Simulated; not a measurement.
Ionisation of the seaborgium ion Sg+, [Rn] 5f14 6d3 7s2, to [Rn] 5f14 6d3 7s1 as the strength of local exchange is varied. Calculated with a radial shooting solver on a logarithmic mesh with Libxc functionals: scalar-relativistic Kohn-Sham, Slater X-alpha exchange (alpha = 2/3 is LDA exchange), no correlation, spin-unpolarised, spherical densities, finite nucleus; Fermi nuclear charge, rms radius 5.97 fm (estimated from 0.836 A^(1/3) + 0.57 fm).

alpha,E(Sg+) (hartree),exchange (hartree),IE (eV),-e of the level emptied (eV),<r> of it (bohr)
0.582,-40348.6173,-508.3037,16.332,12.623 (7s),2.853
0.667,-40423.7546,-583.6729,17.082,13.330 (7s),2.810
0.689,-40443.2257,-603.2271,17.279,13.517 (7s),2.799
0.876,-40609.1253,-770.2153,19.004,15.161 (7s),2.708
0.968,-40691.0036,-852.8801,19.884,16.006 (7s),2.665

NIST Atomic Spectra Database: 17.1 +/- 0.5 eV (semi-empirical). The Delta-SCF value meets it near alpha = 0.67. Spin polarisation and multiplet splitting are left out, so open shells lie too high by an amount that depends on their filling. Spin-orbit splitting is averaged out at the scalar-relativistic level.

Beside tabulated values, note that spin-unpolarised runs miss the spin-polarisation part of the exchange energy of open shells, and scalar-relativistic runs lack spin-orbit coupling.

Run times: 10 timed runs behind this took 0.23 to 0.28 s of wall time each (median 0.24 s), on one thread (processor not recorded).
